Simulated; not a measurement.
Mean bond length (Å) of eight boron compounds: PBE-D3(BJ) beside PBE0-D3(BJ), computed with an electronic-structure code for isolated molecules in the bases named; differences from unrounded values. The eight are the first of their class met in an unordered collection, after screening for sound electronic states; none was chosen by its value. Each level has its own optimised geometry.

```json
[
 {"molecule": "C₃H₄BCl, SMILES C#CB(C)Cl", "basis": "def2-SVP", "PBE0-D3(BJ)": "1.306", "PBE-D3(BJ)": "1.314", "difference": "0.008"},
 {"molecule": "B(F)(NMe2)(SH) (C2H7BFNS), SMILES CN(C)B(F)S", "basis": "def2-SVP", "PBE0-D3(BJ)": "1.285", "PBE-D3(BJ)": "1.295", "difference": "0.010"},
 {"molecule": "C2H5BClFO, SMILES CCOB(F)Cl", "basis": "def2-SVP", "PBE0-D3(BJ)": "1.285", "PBE-D3(BJ)": "1.296", "difference": "0.010"},
 {"molecule": "B(Cl)3(NH3) (BCl₃H₃N), SMILES B(Cl)(Cl)Cl.N (of its parts, which are bonded in the computed structure), neutral, multiplicity 1", "basis": "def2-SVP", "PBE0-D3(BJ)": "1.454", "PBE-D3(BJ)": "1.464", "difference": "0.011"},
 {"molecule": "B(H)(Cl)(OEt) (C₂H₆BClO), SMILES CCOBCl", "basis": "def2-SVP", "PBE0-D3(BJ)": "1.273", "PBE-D3(BJ)": "1.283", "difference": "0.010"},
 {"molecule": "B(F)(Me)(SeH) (CH4BFSe), SMILES FB(C)[SeH]", "basis": "def2-SVP", "PBE0-D3(BJ)": "1.373", "PBE-D3(BJ)": "1.384", "difference": "0.010"},
 {"molecule": "B(F)2(iPr) (C3H7BF2), SMILES CC(C)B(F)F", "basis": "def2-SVP", "PBE0-D3(BJ)": "1.249", "PBE-D3(BJ)": "1.258", "difference": "0.009"},
 {"molecule": "C₂H₇BO₃, SMILES CCOB(O)O", "basis": "def2-SVP", "PBE0-D3(BJ)": "1.204", "PBE-D3(BJ)": "1.214", "difference": "0.011"}
]
```

PBE-D3(BJ) lies below PBE0-D3(BJ) in 0 and above it in 8 of the eight; the mean signed difference is 0.010 and the largest 0.011 Å.
